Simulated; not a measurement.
Ra3+, 85 electrons, occupied as [Hg] 6p5. All-electron calculation, Dirac Kohn-Sham, PBE, spin-unpolarised, spherical densities, point nucleus; open shells fill j = l - 1/2 first. Program: a radial shooting solver on a logarithmic mesh with Libxc functionals.

Unscreened Slater integrals over Kohn-Sham orbitals (eV). Large and small components are both included.

| integral | value |
|---|---|
| F0(6p3/2,6p3/2) | 11.885 |
| F2(6p3/2,6p3/2) | 6.5437 |
| F0(6p3/2,6p1/2) | 12.480 |
| G2(6p3/2,6p1/2) | 6.5776 |
| F0(6p3/2,6s1/2) | 13.036 |
| G1(6p3/2,6s1/2) | 7.8686 |
| F0(6p3/2,5d5/2) | 14.476 |
| F2(6p3/2,5d5/2) | 4.7871 |
| G1(6p3/2,5d5/2) | 1.4806 |
| G3(6p3/2,5d5/2) | 1.3961 |
| F0(6p1/2,6p1/2) | 13.224 |
| F0(6p1/2,6s1/2) | 13.937 |
| G1(6p1/2,6s1/2) | 9.5410 |
| F0(6p1/2,5d5/2) | 15.859 |
| G3(6p1/2,5d5/2) | 2.0812 |
| F0(6s1/2,6s1/2) | 14.825 |
| F0(6s1/2,5d5/2) | 17.384 |
| G2(6s1/2,5d5/2) | 3.3361 |
| F0(5d5/2,5d5/2) | 24.294 |
| F2(5d5/2,5d5/2) | 12.867 |
| F4(5d5/2,5d5/2) | 8.7210 |

The run behind this took 0.16 s of wall time on one thread (processor not recorded).
